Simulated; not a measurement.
Isolated molecules relaxed with PBE0-D4/def2-TZVP; ΔE leaves out vibrations. CCSD(T)/CBS adds triple-zeta CCSD(T) − MP2 to the extrapolated MP2 energy (def2 sets, frozen cores). DFT in def2-TZVPP. B3LYP here is the variant with VWN-RPA as its local correlation; programs differ in this. One conformer a species, not always the lowest.

Reaction (redistribution): `N[SiH2]N[SiH](N)Cl` + `[AlH2][CH2][SiH3]` → `N[SiH]([SiH3])Cl` + `N[SiH2]N[CH2][AlH2]`

```json
{"level": "PBE-D4", "ΔE (kJ/mol)": "176.1", "difference from CCSD(T)/CBS": "-25.1"}
{"level": "r2SCAN-D4", "ΔE (kJ/mol)": "198.5", "difference from CCSD(T)/CBS": "-2.7"}
{"level": "PBE0-D4", "ΔE (kJ/mol)": "186.4", "difference from CCSD(T)/CBS": "-14.8"}
{"level": "B3LYP-D4", "ΔE (kJ/mol)": "192.1", "difference from CCSD(T)/CBS": "-9.1"}
{"level": "ωB97X-V", "ΔE (kJ/mol)": "192.2", "difference from CCSD(T)/CBS": "-9.0"}
{"level": "ωB97M-V", "ΔE (kJ/mol)": "203.2", "difference from CCSD(T)/CBS": "2.0"}
{"level": "B2PLYP", "ΔE (kJ/mol)": "196.4", "difference from CCSD(T)/CBS": "-4.8"}
{"level": "PBE", "ΔE (kJ/mol)": "171.1", "difference from CCSD(T)/CBS": "-30.1"}
{"level": "r2SCAN", "ΔE (kJ/mol)": "197.1", "difference from CCSD(T)/CBS": "-4.1"}
{"level": "PBE0", "ΔE (kJ/mol)": "182.1", "difference from CCSD(T)/CBS": "-19.1"}
{"level": "B3LYP", "ΔE (kJ/mol)": "184.3", "difference from CCSD(T)/CBS": "-16.9"}
{"level": "HF/def2-TZVPP", "ΔE (kJ/mol)": "202.3", "difference from CCSD(T)/CBS": "1.1"}
{"level": "MP2/def2-TZVPP", "ΔE (kJ/mol)": "213.6", "difference from CCSD(T)/CBS": "12.4"}
{"level": "SCS-MP2/def2-TZVPP", "ΔE (kJ/mol)": "207.3", "difference from CCSD(T)/CBS": "6.1"}
{"level": "CCSD/def2-TZVPP", "ΔE (kJ/mol)": "201.4", "difference from CCSD(T)/CBS": "0.2"}
{"level": "CCSD(T)/def2-TZVPP", "ΔE (kJ/mol)": "201.6", "difference from CCSD(T)/CBS": "0.4"}
{"level": "HF/def2-QZVPP", "ΔE (kJ/mol)": "202.6", "difference from CCSD(T)/CBS": "1.4"}
{"level": "MP2/def2-QZVPP", "ΔE (kJ/mol)": "213.4", "difference from CCSD(T)/CBS": "12.2"}
{"level": "SCS-MP2/def2-QZVPP", "ΔE (kJ/mol)": "207.3", "difference from CCSD(T)/CBS": "6.1"}
{"level": "HF/CBS(def2)", "ΔE (kJ/mol)": "202.7", "difference from CCSD(T)/CBS": "1.5"}
{"level": "MP2/CBS(def2)", "ΔE (kJ/mol)": "213.1", "difference from CCSD(T)/CBS": "11.9"}
{"level": "CCSD/CBS(def2)", "ΔE (kJ/mol)": "200.9", "difference from CCSD(T)/CBS": "-0.3"}
{"level": "CCSD(T)/CBS", "ΔE (kJ/mol)": "201.2", "difference from CCSD(T)/CBS": "0"}
```

Largest T1 diagnostic among the species: 0.011.

From PBE to PBE0 (25 % exact exchange), in def2-TZVPP and without D4, ΔE moves by +11.0 kJ/mol. The D4 term adds +7.8 kJ/mol with B3LYP and +4.3 kJ/mol with PBE0; it sums over pairs of atoms, weighted by their polarisabilities, and B3LYP, whose exchange is more repulsive, gets the larger term.

CCSD(T)/CBS has its own doubt, a few kJ/mol and more with outer-core shells, so smaller differences from it don't rank the levels.

Wall times of runs on species here (10 to 14 atoms): PBE-D4/def2-TZVPP single point (4 runs), 1.6 to 4.1 s each on 2 to 4 threads, plus one NVIDIA H100 GPU for one of the runs; r2SCAN-D4/def2-TZVPP single point (4 runs), 2.6 to 8.5 s each on 2 to 4 threads, plus one NVIDIA H100 GPU for one of the runs; wB97X-V/def2-TZVPP single point (4 runs), 3.2 to 14 s each on 2 to 4 threads, plus one NVIDIA H100 GPU for one of the runs; B97M-V/def2-TZVPP single point (2 runs), 4.6 to 18 s each on 2 threads; PBE0-D4/def2-TZVP relaxation (4 runs), 10 to 60 s each on 2 to 4 threads, plus one NVIDIA H100 GPU for one of the runs; PBE0-D4/def2-TZVP vibrational analysis (2 runs), 61 s to 3.4 min each on 2 threads. They ran on various AMD EPYC and Intel Xeon processors (where recorded). Some hosts and some GPUs were shared, so the times are rough. The program was a development build.
